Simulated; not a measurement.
Problem. Excited configurations of Pa IV: one electron is placed in a higher orbital outside [Rn] 5f1. The ground configuration is [Rn] 5f2. Calculated with a radial shooting solver on a logarithmic mesh with Libxc functionals: scalar-relativistic Kohn-Sham, BLYP, spin-polarised, spherical densities, finite nucleus; open shells are filled with parallel spins first (spin-orbit coupling, left out, can overturn this in heavy ions); Fermi nuclear charge, rms radius 5.6995 fm. Excitation = E - E(ground); binding = E(ion) - E, where the ion is the core of charge +4; n* = 4/sqrt(2 binding) in atomic units, and the quantum defect is n - n*.

| outer orbital | excitation (eV) | binding (eV) | n* | quantum defect | eigenvalue (eV) | <r> (bohr) |
|---|---|---|---|---|---|---|
| 6d | 3.337 | 27.875 | 2.795 | 3.205 | -23.597 | 2.526 |
| 6f | 17.724 | 13.488 | 4.017 | 1.983 | -11.346 | 4.629 |
| 7s | 4.345 | 26.867 | 2.847 | 4.153 | -23.632 | 3.234 |
| 7d | 16.904 | 14.308 | 3.901 | 3.099 | -12.595 | 5.230 |
| 7f | 22.240 | 8.972 | 4.926 | 2.074 | -7.787 | 7.903 |

Estimate the row for 7p.

Solution. excitation (eV) 10.437; binding (eV) 20.775; n* 3.237; quantum defect 3.763; eigenvalue (eV) -18.210; <r> (bohr) 3.904. The Delta-SCF ionisation energy is 31.212 eV (NIST Atomic Spectra Database: 30.9 eV, semi-empirical). Self-interaction in the functional shifts the binding energies and quantum defects, so they are the method's values and not measured ones. Open shells are spherical and high-spin; term and fine-structure splittings are not resolved. Spin-orbit splitting is averaged out at the scalar-relativistic level.

Time and hardware: 8 timed runs behind this took 0.35 to 0.45 s of wall time each (median 0.38 s), on one thread (processor not recorded).
